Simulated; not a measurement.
Rh2+, configuration [Ar] 3d10 4s1 4p6 4d7 5s1 (not the ground configuration).

Calculated with a radial shooting solver on a logarithmic mesh with Libxc functionals: Dirac Kohn-Sham, exchange-only PBE, spin-unpolarised, spherical densities, finite nucleus; open shells are shared between the two j in proportion to 2j + 1; Fermi nuclear charge, rms radius 4.4945 fm.

Energy parts (eV):
total: -130030.941
kinetic: 135610.354
electron-nucleus: -313718.519
Hartree: 51763.228
exchange: -3686.003

Orbitals (lengths in bohr, moments of r in powers of bohr; <r^-3> diverges for s and p1/2):
[
 {"orbital": "1s1/2", "occ.": "2", "eigenvalue (eV)": "-23056.70", "<r^-3>": "-", "<1/r>": "47.05", "small-component weight": "2.71e-02"},
 {"orbital": "2s1/2", "occ.": "2", "eigenvalue (eV)": "-3366.644", "<r^-3>": "-", "<1/r>": "10.79", "small-component weight": "5.62e-03"},
 {"orbital": "2p1/2", "occ.": "2", "eigenvalue (eV)": "-3119.477", "<r^-3>": "-", "<1/r>": "10.77", "small-component weight": "5.64e-03"},
 {"orbital": "2p3/2", "occ.": "4", "eigenvalue (eV)": "-2974.812", "<r^-3>": "3022", "<1/r>": "10.17", "small-component weight": "5.43e-03"},
 {"orbital": "3s1/2", "occ.": "2", "eigenvalue (eV)": "-625.0165", "<r^-3>": "-", "<1/r>": "3.744", "small-component weight": "1.55e-03"},
 {"orbital": "3p1/2", "occ.": "2", "eigenvalue (eV)": "-528.2674", "<r^-3>": "-", "<1/r>": "3.647", "small-component weight": "1.50e-03"},
 {"orbital": "3p3/2", "occ.": "4", "eigenvalue (eV)": "-503.3691", "<r^-3>": "528.1", "<1/r>": "3.503", "small-component weight": "1.44e-03"},
 {"orbital": "3d3/2", "occ.": "4", "eigenvalue (eV)": "-332.0269", "<r^-3>": "79.71", "<1/r>": "3.331", "small-component weight": "1.33e-03"},
 {"orbital": "3d5/2", "occ.": "6", "eigenvalue (eV)": "-327.1141", "<r^-3>": "75.43", "<1/r>": "3.294", "small-component weight": "1.31e-03"},
 {"orbital": "4s1/2", "occ.": "1", "eigenvalue (eV)": "-108.8177", "<r^-3>": "-", "<1/r>": "1.426", "small-component weight": "3.88e-04"},
 {"orbital": "4p1/2", "occ.": "2", "eigenvalue (eV)": "-78.9901", "<r^-3>": "-", "<1/r>": "1.311", "small-component weight": "3.38e-04"},
 {"orbital": "4p3/2", "occ.": "4", "eigenvalue (eV)": "-74.9009", "<r^-3>": "86.85", "<1/r>": "1.267", "small-component weight": "3.23e-04"},
 {"orbital": "4d3/2", "occ.": "2.8", "eigenvalue (eV)": "-29.7172", "<r^-3>": "8.274", "<1/r>": "0.9749", "small-component weight": "2.03e-04"},
 {"orbital": "4d5/2", "occ.": "4.2", "eigenvalue (eV)": "-29.2198", "<r^-3>": "7.769", "<1/r>": "0.9640", "small-component weight": "2.00e-04"},
 {"orbital": "5s1/2", "occ.": "1", "eigenvalue (eV)": "-20.8586", "<r^-3>": "-", "<1/r>": "0.4959", "small-component weight": "6.26e-05"}
]

The highest occupied level is 5s1/2 at -20.859 eV. The density falls to 0.001 e/bohr^3 at r = 3.82 bohr.

Run time: the run behind this needed 0.1 s of wall time on one thread (processor not recorded).
